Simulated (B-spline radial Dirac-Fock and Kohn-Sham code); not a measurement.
Auger decay of the 1s hole in Md²⁺

System: the Md²⁺ ion, [Rn] 5f13.

Input of the calculation (task.json; shells as n, l, electrons):

```json
{"items": [{
  "Z": 101,
  "q": 2,
  "cfg": [[1, 0, 2], [2, 0, 2], [2, 1, 6], [3, 0, 2], [3, 1, 6], [3, 2, 10], [4, 0, 2], [4, 1, 6], [4, 2, 10], [4, 3, 14], [5, 0, 2], [5, 1, 6], [5, 2, 10], [5, 3, 13], [6, 0, 2], [6, 1, 6]],
  "A": 258,
  "rrms": 5.8921,
  "do": ["binding", "quiet", "decay"],
  "holes": ["K", "L1", "L2", "L3", "M1", "M2", "M3", "M4", "M5", "N1", "N2", "N3", "N4", "N5", "N6", "N7"]
}]}
```

Launch: `python xray_run.py task.json out`

Calculated with a B-spline atomic structure program, using a relativistic independent-particle model: LDA orbitals of the hole state, radiative multipoles to third order, Auger rates from the Coulomb interaction with a continuum orbital, Dirac-Fock energies. Kinetic energies are configuration averages from the vacuum level; the two-hole energies are estimated from single-hole states. The rates lack the Breit term, which in heavy atoms raises K-L1L1 and K-L1L2.

```
transition  kinetic energy (eV)  width (meV)  share (%)
    K-L1L1              88337.5          279       11.3
    K-L1L2              89296.7          479       19.4
    K-L2L2              90132.5         23.5        1.0
    K-L1L3              95438.6          189        7.7
    K-L2L3              96323.0          397       16.0
    K-L3L3             102451.6          109        4.4
    K-L1M1             109520.0          116        4.7
    K-L1M2             109933.9          114        4.6
    K-L2M1             110463.2         80.0        3.2
    K-L1M3             111407.9         48.9        2.0
    K-L2M3             112357.8         86.9        3.5
    K-L1N1             115015.1         31.9        1.3
    K-L1N2             115214.1         31.5        1.3
    K-L1N3             115621.6         13.6        0.5
    K-L2N1             115970.5         20.7        0.8
    K-L3M1             116555.5         29.9        1.2
    K-L2N3             116578.5         23.2        0.9
    K-L3M2             116976.5         71.2        2.9
    K-L3M3             118453.9         47.7        1.9
    K-L3M4             119099.7         12.4        0.5
    K-L3N2             122256.0         18.4        0.7
    K-L3N3             122664.3         12.8        0.5
    K-M1M2             130953.3         19.4        0.8
    K-M2M3             132832.5         15.9        0.6
```

The listed channels hold 92 % of the non-radiative rate. Summed by principal shells, of 2.47 eV in all: KLL 59.7 %, KLM 26.1 %, KLN 7.1 %, KMM 2.7 %, KLO 1.9 %, KMN 1.5 %.
